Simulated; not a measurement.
A set of 12 reactions (redistribution), with CCSD(T)/CBS values in kJ/mol:

```json
{"reaction": "`[SiH3][SiH2][GeH2][GeH2][SiH2][GeH3]` + `[SiH3][GeH3]` → `[GeH3][SiH2][GeH3]` + `[SiH3][SiH2][GeH2][SiH2][GeH3]`", "ΔE": "18.2"}
{"reaction": "`[CH3][AlH][O][SiH2][GaH2]` + `C#CBN` → `C#C[SiH2][GaH2]` + `[CH3][AlH][O]BN`", "ΔE": "-4.2"}
{"reaction": "`[OH][SnH]([Cl])[Cl]` + `C[O][Ge][F]` → `C[O][SnH]([OH])[Cl]` + `[F][Ge][Cl]`", "ΔE": "42.6"}
{"reaction": "`[AlH2][CH]1N[SiH2]1` + `C[SiH2]N(C)[SiH3]` → `C[SiH2][N](C)[AlH2]` + `[SiH3]C1N[SiH2]1`", "ΔE": "-43.2"}
{"reaction": "`[OH][Ga]([Cl])[O][SiH3]` + `[SiH3]OBCl` → `[OH][Ga]([Cl])[Cl]` + `[SiH3]OBO[SiH3]`", "ΔE": "-84.2"}
{"reaction": "`COB(N)O[SiH3]` + `BF` → `COB(N)F` + `BO[SiH3]`", "ΔE": "-15.6"}
{"reaction": "`[SiH3][O][In]([Cl])[Cl]` + `CC[SiH](Cl)Cl` → `[Cl][In]([Cl])[Cl]` + `CC[SiH](Cl)O[SiH3]`", "ΔE": "-88.6"}
{"reaction": "`[OH][SnH]([Cl])[Cl]` + `CO[SiH](O)S` → `C[O][Sn]([OH])([Cl])[Cl]` + `O[SiH2]S`", "ΔE": "89.6"}
{"reaction": "`O[SiH2]BO[SiH3]` + `[SiH3][SiH2][GeH3]` → `O[SiH2][BH][GeH3]` + `[SiH3]O[SiH2][SiH3]`", "ΔE": "58.4"}
{"reaction": "`OB(O)O` + `F[Si]Br` → `OB(O)Br` + `O[Si]F`", "ΔE": "28.7"}
{"reaction": "`CNBCN` + `O[Si](F)(F)F` → `NCBO` + `CN[Si](F)(F)F`", "ΔE": "24.5"}
{"reaction": "`F[SiH2]O[SiH3]` + `B[SiH2]C[SiH3]` → `[SiH3]O[SiH2][SiH3]` + `B[SiH2]CF`", "ΔE": "282.1"}
```

Isolated molecules relaxed with PBE0-D4/def2-TZVP; ΔE leaves out vibrations. CCSD(T)/CBS is the MP2 limit (def2-TZVPP, def2-QZVPP) plus CCSD(T) − MP2 in def2-TZVPP, frozen cores. This one scheme is used for every species. Functionals use def2-TZVPP. B3LYP here is the variant with VWN-RPA as its local correlation; programs differ in this. def2 core potentials past Kr. For Br, Ga, Ge, In, Sn outer-core shells are correlated without core-valence functions, which leaves a few kJ/mol of doubt a bond. Scalar relativity is left out up to krypton. One conformer a species, not always the lowest.

Question: Give the mean, mean absolute and largest difference (level minus CCSD(T)/CBS, kJ/mol) for: PBE-D4, r2SCAN-D4, PBE0-D4, B3LYP-D4, ωB97M-V, B2PLYP, PBE, PBE0, B3LYP, HF/def2-TZVPP, SCS-MP2/def2-TZVPP, HF/def2-QZVPP, MP2/def2-QZVPP, SCS-MP2/def2-QZVPP. (An estimate is asked.)

Answer: Computed: 
```csv
level,mean,mean absolute,largest
PBE-D4,-3.0,6.7,-37.1
r2SCAN-D4,-1.3,4.0,-12.7
PBE0-D4,-1.9,5.8,-24.3
B3LYP-D4,-1.8,4.7,-18.5
ωB97M-V,-0.6,3.5,10.0
B2PLYP,-0.5,2.8,6.0
PBE,-3.2,7.8,-37.1
PBE0,-2.1,6.6,-24.0
B3LYP,-2.1,5.6,-18.4
HF/def2-TZVPP,-1.3,8.3,-24.8
SCS-MP2/def2-TZVPP,1.1,2.4,9.0
HF/def2-QZVPP,-1.0,8.6,-24.8
MP2/def2-QZVPP,2.4,3.4,19.4
SCS-MP2/def2-QZVPP,1.2,2.2,11.9
```

The largest T1 diagnostic in the set is 0.015, for `C[O][Ge][F]` (customary mark 0.02).

CCSD(T)/CBS is a level of theory with its own doubt, and the functionals carry their triple-zeta basis error, so these figures describe this set and don't rank the functionals.

Wall-clock times of runs on species here (3 to 20 atoms): PBE-D4/def2-TZVPP single point (46 runs), 0.4 to 11 s each on 2 to 6 threads, plus one NVIDIA H100 GPU for 7 of the runs; B3LYP-D4/def2-TZVPP single point (46 runs), 0.45 to 28 s each on 2 to 6 threads, plus one NVIDIA H100 GPU for 7 of the runs; MP2/def2-QZVPP single point (38 runs), 4 to 37 s each on 2 to 6 threads, plus one NVIDIA H100 GPU for 10 of the runs; PBE0-D4/def2-TZVP vibrational analysis (29 runs), 2.1 s to 5.3 min each on 2 to 4 threads, plus one NVIDIA H100 GPU for 3 of the runs. They ran on various AMD EPYC, Arm Neoverse and Intel Xeon processors (where recorded). Some hosts and some GPUs were shared with other jobs. The program was a development build.
